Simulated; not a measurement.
Tl IV, 78 electrons, occupied as [Kr] 4d10 4f14 5s2 5p5 5d10 5f1 (not the ground configuration). Method: Dirac Kohn-Sham, PBE, spin-unpolarised, spherical densities, finite nucleus; open shells fill j = l - 1/2 first; Fermi nuclear charge, rms radius 5.4759 fm; computed with a radial shooting solver on a logarithmic mesh with Libxc functionals.

X-ray form factor f0, the Fourier transform of the density (f0(0) = 78):

| sin(theta)/lambda (1/angstrom) | f0 (electrons) |
|---|---|
| 0.05 | 77.132 |
| 0.1 | 74.903 |
| 0.15 | 71.902 |
| 0.2 | 68.452 |
| 0.25 | 64.762 |
| 0.3 | 61.039 |
| 0.4 | 54.099 |
| 0.5 | 48.241 |
| 0.6 | 43.402 |
| 0.8 | 35.753 |
| 1 | 29.698 |
| 1.25 | 23.803 |
| 1.5 | 19.670 |
| 2 | 15.141 |

Run time: the run behind this needed 0.18 s (wall time) on one thread of Arm Neoverse V2. The host was shared with other jobs.
